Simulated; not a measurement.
Mo(C6H5CCH)(CO)3 (C11H6MoO3). The state is a triplet with charge 0. Geometry PBE-D4/def2-SVP; atoms count from 1.

```xyz
21

Mo   -1.146    0.045    0.032
C     1.581   -0.348   -0.348
C     2.413   -1.434   -0.630
C     3.131   -2.411   -0.874
C     0.937    0.434   -1.379
C     0.247    1.632   -1.085
C     0.035    2.044    0.284
C     0.487    1.179    1.322
C     1.088   -0.068    1.013
H     3.778   -3.250   -1.085
H     1.079    0.143   -2.431
H    -0.160    2.242   -1.904
H    -0.437    3.008    0.515
H     0.282    1.440    2.371
H     1.369   -0.747    1.829
C    -2.910    0.884   -0.325
O    -3.965    1.372   -0.440
C    -2.074   -0.493    1.678
O    -2.611   -0.801    2.667
C    -1.454   -1.881   -0.462
O    -1.672   -2.989   -0.748
```

In the def2 sets Mo takes a core potential; there is no spin–orbit coupling. Single mean-field runs in def2-TZVP are fitted with def2-universal-jkfit. At PBE0-D4/def2-TZVP a singlet of charge 0 lies 2.08 eV below the triplet, each at its own geometry.

Question: Estimate the Mulliken populations from the PBE0/def2-TZVP orbitals of the program.

Answer: 
| atom | charge (e) | spin (α − β) | d electrons |
| --- | --- | --- | --- |
| Mo1 | 0.28 | 0.98 | 4.66 |
| C2 | -0.01 | 0.48 | – |
| C3 | 0.00 | -0.22 | – |
| C4 | -0.19 | 0.40 | – |
| C5 | -0.12 | -0.08 | – |
| C6 | -0.22 | 0.11 | – |
| C7 | -0.08 | 0.09 | – |
| C8 | -0.20 | 0.00 | – |
| C9 | -0.15 | 0.07 | – |
| H10 | 0.18 | -0.02 | – |
| H11 | 0.15 | 0.01 | – |
| H12 | 0.14 | -0.01 | – |
| H13 | 0.15 | -0.01 | – |
| H14 | 0.15 | 0.00 | – |
| H15 | 0.15 | 0.00 | – |
| C16 | 0.03 | 0.01 | – |
| O17 | -0.13 | 0.09 | – |
| C18 | 0.07 | -0.01 | – |
| O19 | -0.14 | 0.01 | – |
| C20 | 0.06 | 0.02 | – |
| O21 | -0.11 | 0.07 | – |
Mulliken values depend strongly on the basis.

Question: Where does the spin sit?

Answer: Summed by element: Mo 0.98, C 0.87, H -0.03, O 0.17, of 2 unpaired in all. Largest on single atoms: Mo1 0.98, C2 0.48, C4 0.40.

Question: And the Mayer bond orders between heavy atoms (over 0.3)?

Answer: Mo1–C5 0.31 (2.55 Å); Mo1–C6 0.37 (2.39 Å); Mo1–C7 0.35 (2.34 Å); Mo1–C8 0.35 (2.37 Å); Mo1–C9 0.41 (2.44 Å); Mo1–C16 1.18 (1.99 Å); Mo1–C18 1.23 (1.96 Å); Mo1–C20 1.12 (2.01 Å); C2–C3 1.38 (1.40 Å); C2–C5 1.07 (1.45 Å); C2–C9 0.99 (1.47 Å); C3–C4 2.54 (1.24 Å); C5–C6 1.34 (1.41 Å); C6–C7 1.11 (1.45 Å); C7–C8 1.24 (1.42 Å); C8–C9 1.27 (1.42 Å); C16–O17 2.21 (1.17 Å); C18–O19 2.21 (1.17 Å); C20–O21 2.23 (1.16 Å).
